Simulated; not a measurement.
Reactions of C2H2BrI (`BrC=CI`).

Program: an electronic-structure code. Geometries: PBE0-D4/def2-TZVP. ΔE: electronic, gas phase. CCSD(T)/CBS adds triple-zeta CCSD(T) − MP2 to the extrapolated MP2 energy (def2 sets, frozen cores). This one scheme is used for every species, atoms too. Double bonds are as drawn, so ΔE can hold a change between cis and trans. DFT in def2-TZVPP. Open shells (•) are unrestricted, without spin–orbit coupling. Spin–orbit coupling would lower the free atoms: a little for C; clearly for Br; strongly for I. Elements past krypton have def2 core potentials. Bonds to Br, I are less sure, by a few kJ/mol each and by 10 to 20 or more in all where they break to atoms, as the def2 sets lack core-valence functions. Scalar relativity is left out up to krypton. Each species was taken in one conformer, which may not be the lowest.

| reaction | HF/CBS(def2) (kcal/mol) | ωB97X-V (kcal/mol) | CCSD(T)/CBS(def2) (kcal/mol) |
| --- | --- | --- | --- |
| `Br/C=C/I` + H₂O → `O/C=C\I` + HBr | -3.8 | -3.5 | -0.3 |
| `Br/C=C/I` → Br• + 2 C• + 2 H• + I• | 333.1 | 483.3 | 488.5 |
| `Br/C=C/I` + H–F → `F/C=C\I` + HBr | 0.6 | 2.9 | 7.5 |
| `Br/C=C/I` + HBr → `Br/C=C\Br` + HI | 2.4 | 1.6 | 3.1 |
| `Br/C=C/I` + H–F → `F/C=C/Br` + HI | 3.1 | 5.8 | 11.8 |

Largest T1 diagnostic: 0.011, for `O/C=C\I`.

Wall-clock times of runs on species here (2 to 7 atoms): PBE0-D4/def2-TZVPP single point (9 runs), 0.15 to 4.7 s each; PBE0-D4/def2-TZVP vibrational analysis (8 runs), 0.8 s to 1.9 min each. They ran on 2 to 4 threads of various AMD EPYC, Arm Neoverse and Intel Xeon processors (where recorded). Some hosts were shared, so the times are rough. The program was a development build.
